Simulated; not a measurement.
Reactions of `C[SiH2]C1[SiH2][SiH2]1`.

Computed with an electronic-structure code on PBE0-D4/def2-TZVP structures; ΔE is electronic, products minus reactants. CCSD(T)/CBS adds triple-zeta CCSD(T) − MP2 to the extrapolated MP2 energy (def2 sets, frozen cores). This one scheme is used for every species. DFT in def2-TZVPP. B3LYP here is the variant with VWN-RPA as its local correlation; programs differ in this. One conformer a species, not always the lowest. Close contacts that the SMILES don't draw, and that count in the energies: H···Si 1.62 Å in `C[SiH2]C1[SiH2][SiH2]1`.

```json
{"reaction": "`C[SiH2]C1[SiH2][SiH2]1` + `C=CS` → `C=CS[SiH2]C` + `C1[SiH2][SiH2]1`", "r2SCAN-D4 (eV)": "-0.86", "ωB97X-V (eV)": "-0.87", "B3LYP-D4 (eV)": "-0.75", "HF/CBS(def2) (eV)": "-1.01", "CCSD(T)/CBS(def2) (eV)": "-0.77"}
{"reaction": "`C[SiH2]C1[SiH2][SiH2]1` + `OCO` → `C[SiH2]OCO` + `C1[SiH2][SiH2]1`", "r2SCAN-D4 (eV)": "-1.17", "ωB97X-V (eV)": "-1.21", "B3LYP-D4 (eV)": "-1.10", "HF/CBS(def2) (eV)": "-1.50", "CCSD(T)/CBS(def2) (eV)": "-1.08"}
{"reaction": "`C[SiH2]C1[SiH2][SiH2]1` + NH₃ → `NC1[SiH2][SiH2]1` + `C[SiH3]`", "r2SCAN-D4 (eV)": "0.80", "ωB97X-V (eV)": "0.70", "B3LYP-D4 (eV)": "0.82", "HF/CBS(def2) (eV)": "0.54", "CCSD(T)/CBS(def2) (eV)": "0.89"}
{"reaction": "`C[SiH2]C1[SiH2][SiH2]1` + `BN` → `BN[SiH2]C` + `C1[SiH2][SiH2]1`", "r2SCAN-D4 (eV)": "-0.65", "ωB97X-V (eV)": "-0.70", "B3LYP-D4 (eV)": "-0.58", "HF/CBS(def2) (eV)": "-0.96", "CCSD(T)/CBS(def2) (eV)": "-0.60"}
{"reaction": "`C[SiH2]C1[SiH2][SiH2]1` + `FBS` → `C[SiH2]B(F)S` + `C1[SiH2][SiH2]1`", "r2SCAN-D4 (eV)": "-0.06", "ωB97X-V (eV)": "-0.07", "B3LYP-D4 (eV)": "0.06", "HF/CBS(def2) (eV)": "-0.07", "CCSD(T)/CBS(def2) (eV)": "0.07"}
```

Largest T1 diagnostic: 0.014, for `C[SiH2]C1[SiH2][SiH2]1`.

Wall-clock times of runs on species here (4 to 15 atoms): PBE0-D4/def2-TZVPP single point (13 runs), 0.46 to 5 s each on 2 to 4 threads, plus one NVIDIA H100 GPU for one of the runs; PBE0-D4/def2-TZVP vibrational analysis (10 runs), 7.5 s to 4.7 min each on 2 to 4 threads. They ran on various AMD EPYC, Arm Neoverse and Intel Xeon processors (where recorded). Some hosts and some GPUs were shared, and the program was a development build.
